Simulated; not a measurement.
In3+, 46 electrons, occupied as [Kr] 4d9.75 5d0.25 (fractional occupations, a model configuration).

Calculated with a radial shooting solver on a logarithmic mesh with Libxc functionals: scalar-relativistic Kohn-Sham, PW91, spin-polarised, spherical densities, finite nucleus; open shells are filled with parallel spins first (spin-orbit coupling, left out, can overturn this in heavy ions); Fermi nuclear charge, rms radius 4.6156 fm.

Energy parts (hartree):
total: -5880.11093
kinetic: 6128.57748
electron-nucleus: -14162.43790
Hartree: 2313.26921
exchange-correlation: -159.51972

Orbitals (lengths in bohr, moments of r in powers of bohr; r(max) is where P^2 peaks; r(90%) holds 90 % of the orbital's charge):
| orbital | occ. | eigenvalue (hartree) | r(max) | r(90%) | <r> | <r^2> |
|---|---|---|---|---|---|---|
| 1s up | 1 | -1021.225 | 0.01922 | 0.0534 | 0.02971 | 0.001195 |
| 1s down | 1 | -1021.225 | 0.01922 | 0.0534 | 0.02971 | 0.001195 |
| 2s up | 1 | -153.9254 | 0.1086 | 0.199 | 0.1285 | 0.01947 |
| 2s down | 1 | -153.9231 | 0.1086 | 0.199 | 0.1285 | 0.01947 |
| 2p up | 3 | -138.2961 | 0.08691 | 0.183 | 0.1122 | 0.01536 |
| 2p down | 3 | -138.2943 | 0.08691 | 0.183 | 0.1122 | 0.01536 |
| 3s up | 1 | -30.17138 | 0.3155 | 0.513 | 0.3486 | 0.1390 |
| 3s down | 1 | -30.17019 | 0.3155 | 0.513 | 0.3486 | 0.1390 |
| 3p up | 3 | -25.05218 | 0.3088 | 0.522 | 0.3471 | 0.1399 |
| 3p down | 3 | -25.05083 | 0.3088 | 0.522 | 0.3471 | 0.1399 |
| 3d up | 5 | -17.09927 | 0.2582 | 0.512 | 0.3243 | 0.1250 |
| 3d down | 5 | -17.09721 | 0.2582 | 0.512 | 0.3243 | 0.1250 |
| 4s up | 1 | -5.58437 | 0.7695 | 1.23 | 0.8468 | 0.8115 |
| 4s down | 1 | -5.57630 | 0.7694 | 1.23 | 0.8467 | 0.8114 |
| 4p up | 3 | -4.05572 | 0.8154 | 1.35 | 0.9185 | 0.9640 |
| 4p down | 3 | -4.04749 | 0.8153 | 1.35 | 0.9184 | 0.9639 |
| 4d up | 5 | -1.84744 | 0.9265 | 1.77 | 1.141 | 1.538 |
| 4d down | 4.75 | -1.83899 | 0.9264 | 1.77 | 1.141 | 1.538 |
| 5s up | 0 | -1.26654 | 1.964 | 3.17 | 2.201 | 5.434 |
| 5s down | 0 | -1.25878 | 1.964 | 3.17 | 2.200 | 5.421 |
| 5p up | 0 | -0.95202 | 2.296 | 3.75 | 2.587 | 7.521 |
| 5p down | 0 | -0.94367 | 2.300 | 3.68 | 2.564 | 7.357 |
| 5d up | 0.25 | -0.56554 | 3.280 | 5.39 | 3.691 | 15.36 |

The highest occupied level is 5d up at -15.389 eV. The configuration is held as typed, so some empty levels lie below it. The density falls to 0.001 e/bohr^3 at r = 3.24 bohr. The spin density at the nucleus is -0.2316 e/bohr^3 (1s -0.0086, 2s -0.1361, 3s 0.0366, 4s -0.1235). Summed over all electrons, <r^2> = 28.74 bohr^2, which gives a Langevin (diamagnetic) susceptibility term of -22.8 x 10^-6 cm^3/mol.

Cost: the run behind this took 0.25 s on one thread (processor not recorded).
